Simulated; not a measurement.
Reactions of `[SiH3]C1([SiH3])[SiH2]S1`.

Computed with an electronic-structure code on PBE0-D4/def2-TZVP structures; ΔE is electronic, products minus reactants. CCSD(T)/CBS is the MP2 limit (def2-TZVPP, def2-QZVPP) plus CCSD(T) − MP2 in def2-TZVPP, frozen cores. DFT in def2-TZVPP. B3LYP here is the variant with VWN-RPA as its local correlation; programs differ in this. def2 core potentials past Kr. For Ge, In, Sn outer-core shells are correlated without core-valence functions, which leaves a few kJ/mol of doubt a bond. Scalar relativity is left out up to krypton. Each species was taken in one conformer, which may not be the lowest.

```csv
reaction,CCSD(T)/CBS(def2) (kJ/mol)
`[SiH3]C1([SiH3])[SiH2]S1` + `C=C[Si](O)(O)O` → `C=C[Si](O)(O)O[SiH3]` + `[SiH3]C1[SiH2]S1`,-82
`[SiH3]C1([SiH3])[SiH2]S1` + `[OH][In]([Cl])[Cl]` → `[SiH3][O][In]([Cl])[Cl]` + `[SiH3]C1[SiH2]S1`,-79
`[SiH3]C1([SiH3])[SiH2]S1` + `C=C=C[SiH3]` → `C=C=C[SiH2][SiH3]` + `[SiH3]C1[SiH2]S1`,19
`[SiH3]C1([SiH3])[SiH2]S1` + `O=C[SiH2][SiH3]` → `O=C[SiH2][SiH2][SiH3]` + `[SiH3]C1[SiH2]S1`,?
`[SiH3]C1([SiH3])[SiH2]S1` + `C[O][Al]([OH])[OH]` → `C[O][Al]([OH])[SiH3]` + `OC1([SiH3])[SiH2]S1`,?
`[SiH3]C1([SiH3])[SiH2]S1` + `[OH][GeH2][OH]` → `[OH][GeH2][SiH3]` + `OC1([SiH3])[SiH2]S1`,152
`[SiH3]C1([SiH3])[SiH2]S1` + `[NH2][SnH]([OH])[F]` → `[NH2][SnH]([F])[O][SiH3]` + `[SiH3]C1[SiH2]S1`,-83
`[SiH3]C1([SiH3])[SiH2]S1` + `F[SiH]([SiH3])Cl` → `F[Si]([SiH3])([SiH3])Cl` + `[SiH3]C1[SiH2]S1`,?
`[SiH3]C1([SiH3])[SiH2]S1` + `O=C(O)O` → `O=C(O)O[SiH3]` + `[SiH3]C1[SiH2]S1`,-61
`[SiH3]C1([SiH3])[SiH2]S1` + `[CH3][GeH]([F])[Cl]` → `[CH3][Ge]([F])([SiH3])[Cl]` + `[SiH3]C1[SiH2]S1`,3
```

Q: Fill in the missing values. (Best estimate.)

A: The calculation gave: `[SiH3]C1([SiH3])[SiH2]S1` + `O=C[SiH2][SiH3]` → `O=C[SiH2][SiH2][SiH3]` + `[SiH3]C1[SiH2]S1`: +8.5 kJ/mol; `[SiH3]C1([SiH3])[SiH2]S1` + `C[O][Al]([OH])[OH]` → `C[O][Al]([OH])[SiH3]` + `OC1([SiH3])[SiH2]S1`: +247.3 kJ/mol; `[SiH3]C1([SiH3])[SiH2]S1` + `F[SiH]([SiH3])Cl` → `F[Si]([SiH3])([SiH3])Cl` + `[SiH3]C1[SiH2]S1`: +22.3 kJ/mol.

Largest T1 diagnostic: 0.016, for `O=C[SiH2][SiH3]`.

Wall times of runs on species here (5 to 15 atoms): PBE0-D4/def2-TZVPP single point (23 runs), 0.8 to 7.5 s each on 2 to 4 threads, plus one NVIDIA H100 GPU for 2 of the runs; PBE0-D4/def2-TZVP vibrational analysis (17 runs), 27 s to 3.8 min each on 2 to 4 threads, plus one NVIDIA H100 GPU for one of the runs. They ran on various AMD EPYC and Arm Neoverse processors (where recorded). Some hosts and some GPUs were shared, and the program was a development build.
